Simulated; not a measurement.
Species: Th. Configuration: [Hg] 6p5.5 6d2.5 7s2 (fractional occupations, a model configuration). Calculated with a radial shooting solver on a logarithmic mesh with Libxc functionals: scalar-relativistic Kohn-Sham, r2SCAN, spin-polarised, spherical densities, finite nucleus; open shells are filled with parallel spins first (spin-orbit coupling, left out, can overturn this in heavy ions); meta-GGA in the generalised Kohn-Sham scheme; Fermi nuclear charge, rms radius 5.7848 fm.

Normalised radial functions P(r) = r R(r), r in bohr:

```
   r/bohr * 6p up, o 7s up (the largest magnitude, 0.866, reaches the edge; | marks zero, & curves that meet)
 0.001462                             *o
 0.002029                             *o
 0.002794                             *o
 0.003848                             |&
 0.005299                             |&
 0.007298                             |&
  0.01005                             |o*
  0.01384                             o  *
  0.01906                            o|   *
  0.02646                           o |    *
  0.03644                           o |    *
  0.05018                           o | *
   0.0691                           * o
  0.09516                       *     |  o
    0.131                       *     |  o
   0.1805                            o|*
   0.2485                         o   |        *
    0.345                            o|     *
   0.4751                      *      |    o
   0.6543               *             |    o
    0.901                         o * |
    1.241                   o         |                  *
    1.709                          o  |                          *
    2.353                             |          o        *
    3.241                             |       *         o
    4.499                             | *            o
    6.195                             *       o
    8.532                             * o
    11.75                             &
```

6p up: eigenvalue -25.388 eV, 4 radial nodes at r = 0.0613, 0.174, 0.403, 0.926 bohr, <r> = 1.89 bohr, 90 % of the charge inside 2.72 bohr. 7s up: eigenvalue -5.095 eV, 6 radial nodes at r = 0.0160, 0.0654, 0.168, 0.369, 0.792, 1.83 bohr, <r> = 3.89 bohr, 90 % of the charge inside 5.64 bohr.

Time and hardware: the run behind this took 0.36 s on one thread (processor not recorded).
